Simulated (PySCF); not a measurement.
Al(F)2(OH)(NH3) (AlF₂H₄NO), SMILES N.[OH][Al]([F])[F] (of its parts, which are bonded in the computed structure), neutral, multiplicity 1. Atoms are numbered in the order given.

```xyz
9

Al    -0.0237    -0.2550     0.0000
F      0.7800    -0.6897    -1.4066
F      0.7800    -0.6897     1.4066
O     -1.7371    -0.2074     0.0000
H     -2.3202    -0.9687     0.0000
N      0.2399     1.7285     0.0000
H     -0.6874     2.1612     0.0000
H      0.7465     2.0484     0.8281
H      0.7465     2.0484    -0.8281
```

Geometry: r2SCAN-D4/def2-SVP. One conformer was computed; it need not be the lowest.

Method: PBE0/def2-TZVP in PySCF.

total energy: -574.47489 hartree
point group: Cs
highest occupied level: -8.52 eV
lowest empty level: -0.24 eV
orbital gap: 8.28 eV
dipole moment: 4.92 D
quadrupole, principal values (traceless, Buckingham form, about the centre of nuclear charge): -11.43, -7.95, 19.38 D·Å
mean static polarisability: 32.9 bohr³ (4.88 Å³)
polarisability, principal values: 31.3, 32.8, 34.8 bohr³
